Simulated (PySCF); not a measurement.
A side-by-side comparison of computed properties.

First species: C₉H₈O₂.
Atom-mapped SMILES: `[CH2:1]=[CH:2][O:3][C:4](=[O:5])[c:6]1[cH:7][cH:8][cH:9][cH:10][cH:11]1` (hydrogens: H12, H13 on C1; H14 on C2; H15 on C7; H16 on C8; H17 on C9; H18 on C10; H19 on C11)

Second species: C7H8FPS.
SMILES: `C=CC1=C(C)C=C(F)[P@H]1=S`

Levels: CAM-B3LYP/def2-SVPD for dipole moment, HOMO energy, LUMO energy, HOMO–LUMO gap, static isotropic polarisability and electronic spatial extent ⟨r²⟩ about the centre of nuclear charge; TDDFT CAM-B3LYP/def2-SVPD for lowest singlet excitation; TDA CAM-B3LYP/def2-SVPD for lowest triplet excitation (Tamm–Dancoff); PBE0-D3(BJ)/def2-SVP for rotational constant A and rotational constant C. Geometries: PBE0-D3(BJ)/def2-SVP. Each species is one conformer at its optimised geometry, gas phase, non-relativistic unless stated; the electronic structure was computed with PySCF and density fitting.

Dipoles, sizes and rotational constants follow the conformer. The torsions of the flexible species, by atom-mapped SMILES:
- `[CH2:1]=[CH:2][O:3][C:4](=[O:5])[c:6]1[cH:7][cH:8][cH:9][cH:10][cH:11]1`: C1–C2–O3–C4 180°, C2–O3–C4–O5 0°, O3–C4–C6–C7 1°
- `[CH2:1]=[CH:2][C:3]1=[C:4]([CH3:5])[CH:6]=[C:7]([F:8])[P@H:9]1=[S:10]`: C1–C2–C3–C4 -178°

```json
{"property": "dipole moment", "column X": "2.29 D", "column Y": "5.40 D"}
{"property": "HOMO energy", "column X": "-8.64 eV", "column Y": "-7.77 eV"}
{"property": "LUMO energy", "column X": "-0.68 eV", "column Y": "-1.28 eV"}
{"property": "HOMO–LUMO gap", "column X": "7.96 eV", "column Y": "6.49 eV"}
{"property": "lowest singlet excitation", "column X": "5.09 eV", "column Y": "3.62 eV"}
{"property": "lowest triplet excitation (Tamm–Dancoff)", "column X": "3.79 eV", "column Y": "2.18 eV"}
{"property": "static isotropic polarisability", "column X": "115.5 au", "column Y": "132.1 au"}
{"property": "electronic spatial extent ⟨r²⟩ about the centre of nuclear charge", "column X": "2072 bohr²", "column Y": "1975 bohr²"}
{"property": "rotational constant A", "column X": "2.940 GHz", "column Y": "1.101 GHz"}
{"property": "rotational constant C", "column X": "0.521 GHz", "column Y": "0.562 GHz"}
```

Task: Which column belongs to which species?

Result: Column X is the first species and column Y the second. The first has 19 atoms and 78 electrons, the second 18 and 90.

Task: How does each property change from the first species to the second?

Result: dipole moment +3.11 D; HOMO energy +0.87 eV; LUMO energy -0.60 eV; HOMO–LUMO gap -1.47 eV; lowest singlet excitation -1.47 eV; lowest triplet excitation (Tamm–Dancoff) -1.61 eV; static isotropic polarisability +16.6 au; electronic spatial extent ⟨r²⟩ about the centre of nuclear charge -97 bohr²; rotational constant A -1.839 GHz; rotational constant C +0.041 GHz.

On the first: The polarisability is 17.12 Å³ as a volume (1 au = 0.148185 Å³), or 1.48 au for each of the 78 electrons. No computed singlet falls in the visible range (750 to 380 nm, 1.65 to 3.26 eV); S1 lies 1.83 eV above its blue end.

On the second: No computed singlet falls in the visible range (750 to 380 nm, 1.65 to 3.26 eV); S1 lies 0.36 eV above its blue end. The vertical singlet–triplet gap S1 − T1 is 1.44 eV (TDDFT singlet less Tamm–Dancoff triplet; S1: HOMO→LUMO, weight 0.84; T1: HOMO→LUMO, weight 0.86).

Wall-clock times with 18 to 19 atoms in the input: PBE0-D3(BJ)/def2-SVP geometry optimisation (2 runs), 2.4 to 2.5 min each; TDDFT CAM-B3LYP/def2-SVPD (2 runs), 70 s to 9.8 min each. They ran on 1 to 2 threads of Intel Xeon Platinum 8488C. This isn't a like-for-like benchmark. The hosts were shared, so the times are rough.
